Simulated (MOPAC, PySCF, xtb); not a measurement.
Positional isomers: silole methyl+methyl+methyl+methyl. All species are isolated molecules in the gas phase. Strings in code marks are SMILES.

Quantity: electronic energy of isomers of C8H14Si relative to `CC1=C[Si](C)(C)C=C1C`, in eV. Semi-empirical values (MOPAC) are differences of heats of formation.

Level 1: PBE-D3(BJ)/def2-TZVP // B3LYP-D3(BJ)/def2-SVP (PySCF)
Level 2: PBE/6-31G* // B3LYP-D3(BJ)/def2-SVP (PySCF)
Level 3: AM1 // B3LYP-D3(BJ)/def2-SVP (MOPAC)
Level 4: GFN2-xTB (xtb)

| species | level 2 | level 3 | level 4 |
|---|---|---|---|
| `CC1=C[Si@@H](C)C(C)=C1C` | 0.288 | 0.332 | -0.331 |
| `CC1=CC=C(C)[Si]1(C)C` | 0.056 | 0.032 | 0.033 |
| `CC1=CC(C)=C(C)[Si@@H]1C` | 0.296 | 0.320 | -0.326 |
| `CC1=C(C)[Si](C)(C)C=C1` | 0.066 | 0.044 | 0.074 |
| `CC1=C(C)C(C)=C(C)[SiH2]1` | 0.60 | 0.70 | -0.64 |
| `CC1=C[Si](C)(C)C(C)=C1` | 0.004 | -0.012 | -0.001 |

**Question.** What does level 1 give for each, and how far do the other levels lie from it on average?

**Answer.** 
- `CC1=C[Si@@H](C)C(C)=C1C`: 0.365
- `CC1=CC=C(C)[Si]1(C)C`: 0.062
- `CC1=CC(C)=C(C)[Si@@H]1C`: 0.387
- `CC1=C(C)[Si](C)(C)C=C1`: 0.061
- `CC1=C(C)C(C)=C(C)[SiH2]1`: 0.75
- `CC1=C[Si](C)(C)C(C)=C1`: 0.006
Mean absolute difference from level 1, which has limits of its own, over these rows (drawn at random from the members that have all these levels): level 2 0.056 eV, level 3 0.036 eV, level 4 0.47 eV.
